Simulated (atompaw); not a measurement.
## Dy PAW (atompaw): all-electron and pseudo phase curves

```json
{
  "Element": "dysprosium (Dy)",
  "Generator": "atompaw 4.2.0.5",
  "Type": "PAW",
  "Functional": "PBE",
  "Relativity": "scalar-relativistic",
  "Frozen core": "[Kr] 4d10 4f9",
  "Valence charge": "11",
  "Reference configuration": "5s2 5p6 5d1 6s2 6p0",
  "Partial waves": "5s (bound): rc 1.95 bohr; 6s (bound): rc 1.85 bohr; 5p (bound): rc 2.10 bohr; 6p (bound, empty): rc 2.40 bohr; 5d (bound): rc 2.05 bohr; 5d channel at 2.85 Ry: rc 2.05 bohr",
  "Local potential": "troulliermartins scheme with l = 3 at 0 Ry, radius 2.25 bohr",
  "Core correction": "smooth core density matched at 2.05 bohr",
  "Augmentation charge": "sinc compensation charge, radius 2.00 bohr; PAW radius 2.40 bohr; waves and projectors: custom polynom2 7 10 vanderbiltortho"
}
```

The phase is arctan(r·u′/u) with u = r·R(r), unwrapped; energies in Ry, scanned from -6 to 5 Ry. A pole is an energy at which the radial function vanishes at the test radius. The pseudo phase is shifted by a multiple of π to meet the all-electron one at the reference energy, and phase errors are pseudo minus all-electron; the curves can meet again beyond the range given. Levels narrower than the energy grid can be missing from the lists of poles. n/a: not evaluated, since a narrow level or a reset projector energy made the automatic matching unsafe.

**Question.** For each channel, where are the poles, and over which energies does the pseudopotential scatter like the atom?

**Answer.**

| channel | radius (bohr) | reference energy (Ry) | poles, all-electron | poles, pseudo | unbroken range about the reference energy with phases within 0.05 rad | phase error 1 Ry above the reference energy (rad) |
| --- | --- | --- | --- | --- | --- | --- |
| s | 2.42 | -0.31 | -3.70, 4.96 | -3.70 | the whole range | +0.011 |
| p | 2.42 | -0.10 | -1.65 | -1.68 | n/a | n/a |
| d | 2.42 | -0.17 | 1.31 | 1.31 | the whole range | +0.000 |

Note: ghost states, extra bound levels that the all-electron valence spectrum of the same l lacks: s at -363.0 eV, p at -3.4 eV. A true bound ghost makes a file unfit for plane-wave use.

Phases in the s channel:

| E (Ry) | all-electron | pseudo |
| --- | --- | --- |
| -6.00 | 1.362 | 1.363 |
| -5.76 | 1.353 | 1.353 |
| -5.52 | 1.341 | 1.343 |
| -5.28 | 1.327 | 1.329 |
| -5.04 | 1.308 | 1.310 |
| -4.80 | 1.280 | 1.281 |
| -4.56 | 1.230 | 1.231 |
| -4.32 | 1.106 | 1.108 |
| -4.08 | 0.308 | 0.313 |
| -3.84 | -1.419 | -1.419 |
| -3.60 | -1.622 | -1.622 |
| -3.36 | -1.691 | -1.690 |
| -3.12 | -1.729 | -1.728 |
| -2.88 | -1.756 | -1.756 |
| -2.64 | -1.779 | -1.778 |
| -2.40 | -1.800 | -1.800 |
| -2.16 | -1.821 | -1.820 |
| -1.92 | -1.843 | -1.843 |
| -1.68 | -1.867 | -1.867 |
| -1.44 | -1.895 | -1.894 |
| -1.20 | -1.927 | -1.926 |
| -0.96 | -1.965 | -1.965 |
| -0.72 | -2.013 | -2.013 |
| -0.48 | -2.075 | -2.075 |
| -0.24 | -2.158 | -2.158 |
| 0.00 | -2.274 | -2.273 |
| 0.24 | -2.443 | -2.441 |
| 0.48 | -2.694 | -2.689 |
| 0.72 | -3.046 | -3.034 |
| 0.96 | -3.450 | -3.430 |
| 1.20 | -3.796 | -3.774 |
| 1.44 | -4.042 | -4.020 |
| 1.68 | -4.207 | -4.187 |
| 1.92 | -4.320 | -4.301 |
| 2.16 | -4.402 | -4.383 |
| 2.40 | -4.462 | -4.445 |
| 2.64 | -4.509 | -4.492 |
| 2.88 | -4.546 | -4.529 |
| 3.12 | -4.577 | -4.560 |
| 3.36 | -4.603 | -4.585 |
| 3.60 | -4.625 | -4.607 |
| 3.84 | -4.644 | -4.625 |
| 4.08 | -4.661 | -4.642 |
| 4.32 | -4.677 | -4.656 |
| 4.56 | -4.691 | -4.669 |
| 4.80 | -4.704 | -4.681 |

Time and hardware: the atompaw run behind this took 20 s of wall time on one thread (processor not recorded).
